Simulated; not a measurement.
Rn+, 85 electrons, occupied as [Hg] 6p5.

Calculated with a radial shooting solver on a logarithmic mesh with Libxc functionals: scalar-relativistic Kohn-Sham, r2SCAN, spin-polarised, spherical densities, finite nucleus; open shells are filled with parallel spins first (spin-orbit coupling, left out, can overturn this in heavy ions); meta-GGA in the generalised Kohn-Sham scheme; Fermi nuclear charge, rms radius 5.6915 fm.

Energy parts (hartree):
total: -23549.7743
kinetic: 26986.9905
electron-nucleus: -59039.2460
Hartree: 8922.2705
exchange-correlation: -419.7893

Orbitals (lengths in bohr, moments of r in powers of bohr):
orbital  occ.  eigenvalue (hartree)       <r^4>
1s up       1             -3626.368   2.787e-07
1s down     1             -3626.366   2.787e-07
2s up       1             -661.8643  0.00003937
2s down     1             -661.8641  0.00003937
2p up       3             -561.3616  0.00003380
2p down     3             -561.3609  0.00003380
3s up       1             -163.0695    0.001397
3s down     1             -163.0691    0.001397
3p up       3             -134.5367    0.001598
3p down     3             -134.5361    0.001598
3d up       5             -107.0952    0.001231
3d down     5             -107.0945    0.001231
4s up       1             -39.42794     0.02948
4s down     1             -39.42676     0.02948
4p up       3             -30.04849     0.03995
4p down     3             -30.04730     0.03995
4d up       5             -19.67776     0.05221
4d down     5             -19.67640     0.05220
4f up       7              -8.39530     0.07212
4f down     7              -8.39376     0.07210
5s up       1              -7.88510      0.6276
5s down     1              -7.88162      0.6280
5p up       3              -5.15074       1.063
5p down     3              -5.14851       1.061
5d up       5              -2.08805       2.824
5d down     5              -2.08374       2.779
6s up       1              -1.16945       22.04
6s down     1              -1.13978       21.91
6p up       3              -0.61287       57.79
6p down     2              -0.58079       59.92

The highest occupied level is 6p down at -15.804 eV. The density falls to 0.001 e/bohr^3 at r = 4.25 bohr. The spin density at the nucleus is -7.10 e/bohr^3 (1s -0.86, 2s 0.41, 3s 0.57, 4s 0.55, 5s 2.36, 6s -10.13). Summed over all electrons, <r^2> = 64.68 bohr^2, which gives a Langevin (diamagnetic) susceptibility term of -51.2 x 10^-6 cm^3/mol. The electron density at the nucleus is 4.092e+06 e/bohr^3 (large components only).

Cost: the run behind this took 0.26 s of wall time on one thread (processor not recorded).
